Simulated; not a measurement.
A set of 12 reactions (substitution), with CCSD(T)/CBS values in kJ/mol:

| reaction | ΔE |
| --- | --- |
| `C=CCC(=O)O` + `BN[SiH3]` → `BN([SiH3])CC=C` + `O=CO` | 53.1 |
| `C[SiH2]/C=C/[SiH3]` + `OC1=CC1` → `COC1=CC1` + `[SiH3]/C=C/[SiH3]` | 82.4 |
| `BC(=C)Cl` + H–F → `C=C(F)Cl` + BH₃ | 117.7 |
| `[SiH3][CH2][AlH][Br]` + `CBN` → `CBNC[SiH3]` + `[AlH2][Br]` | 106.6 |
| `C=C(N)OC` + `[NH2][GeH3]` → `C[NH][GeH3]` + `C=C(N)O` | -1.3 |
| `BC(C)=S` + `[Na][SH]` → `C[S][Na]` + `BC=S` | 75.8 |
| `C[Si](O)(O)O` + `B[SeH]` → `B[Se]C` + `O[SiH](O)O` | 49.6 |
| `C[C]1=[C](F)[SnH2]1` + `NCBO` → `COBCN` + `F[C]1=[CH][SnH2]1` | 84.6 |
| `C/C=C/CCl` + `COB(C)O` → `COB(C)OC` + `C=CCCl` | 66.6 |
| `C[CH](C)[Mg][CH](C)C` + `CC(C)(C)N` → `CC(C)NC(C)(C)C` + `C[CH](C)[MgH]` | 29.6 |
| `C=C(N)OC` + `NCS` → `CSCN` + `C=C(N)O` | -50.6 |
| `COC#C[SiH3]` + `[OH][GeH3]` → `[SiH3]C#C[O][GeH3]` + CH₃OH | -5.5 |

Calculated with an electronic-structure code (gas phase, PBE0-D4/def2-TZVP geometries, no zero-point term in ΔE). CCSD(T)/CBS adds triple-zeta CCSD(T) − MP2 to the extrapolated MP2 energy (def2 sets, frozen cores). This one scheme is used for every species. Double bonds are as drawn, so ΔE can hold a change between cis and trans. Functionals use def2-TZVPP. B3LYP here is the variant with VWN-RPA as its local correlation; programs differ in this. Elements past krypton have def2 core potentials. For Br, Ge, Mg, Na, Se, Sn outer-core shells are correlated without core-valence functions, which leaves a few kJ/mol of doubt a bond. Scalar relativity is left out up to krypton. Each species was taken in one conformer, which may not be the lowest. Close contacts that the SMILES don't draw, and that count in the energies: S···B 2.13 Å in `BC(C)=S`; S···B 2.17 Å in `BC=S`.

(1) Give the mean, mean absolute and largest difference (level minus CCSD(T)/CBS, kJ/mol) for: PBE-D4, r2SCAN-D4, PBE0-D4, B3LYP-D4, ωB97X-V, ωB97M-V, B2PLYP, PBE, PBE0, B3LYP, CCSD/def2-TZVPP, HF/CBS(def2), MP2/CBS(def2), CCSD/CBS(def2). (An estimate is asked.)

The largest T1 diagnostic in the set is 0.021, for `BC=S` (customary mark 0.02).

CCSD(T)/CBS is a level of theory with its own doubt, and the functionals carry their triple-zeta basis error, so these figures describe this set and don't rank the functionals.

Answers

(1) Computed: 
```
          level  mean  mean absolute  largest
         PBE-D4  -2.3            4.0    -14.4
      r2SCAN-D4  -0.6            4.5    -18.2
        PBE0-D4  -1.2            3.8    -11.4
       B3LYP-D4  -3.8            4.7    -14.7
        ωB97X-V  -3.9            6.0    -21.7
        ωB97M-V  -1.8            3.7    -16.2
         B2PLYP  -1.6            3.0    -12.9
            PBE  -1.4            4.2    -17.8
           PBE0  -0.3            3.4    -14.4
          B3LYP  -2.5            5.4    -20.3
CCSD/def2-TZVPP  -1.8            3.2     -8.9
   HF/CBS(def2)  -4.7           10.0    -23.6
  MP2/CBS(def2)   2.6            4.4      9.2
 CCSD/CBS(def2)   0.0            1.2      3.2
```

Wall times of runs on species here (2 to 25 atoms): PBE-D4/def2-TZVPP single point (46 runs), 0.2 to 15 s each on 2 to 6 threads, plus one NVIDIA H100 GPU for 3 of the runs; B3LYP-D4/def2-TZVPP single point (46 runs), 0.25 to 19 s each on 2 to 6 threads, plus one NVIDIA H100 GPU for 3 of the runs; B97M-V/def2-TZVPP single point (38 runs), 0.45 to 36 s each on 2 to 6 threads, plus one NVIDIA H100 GPU for 2 of the runs; wB97X-V/def2-TZVPP single point (46 runs), 0.4 to 19 s each on 2 to 6 threads, plus one NVIDIA H100 GPU for 3 of the runs; PBE0-D4/def2-TZVP relaxation (46 runs), 0.76 to 97 s each on 2 to 6 threads, plus one NVIDIA H100 GPU for 4 of the runs; PBE0-D4/def2-TZVP vibrational analysis (36 runs), 1.2 s to 5.2 min each on 2 to 4 threads, plus one NVIDIA H100 GPU for one of the runs. They ran on various AMD EPYC, Arm Neoverse and Intel Xeon processors (where recorded). Some hosts and some GPUs were shared, and the program was a development build.
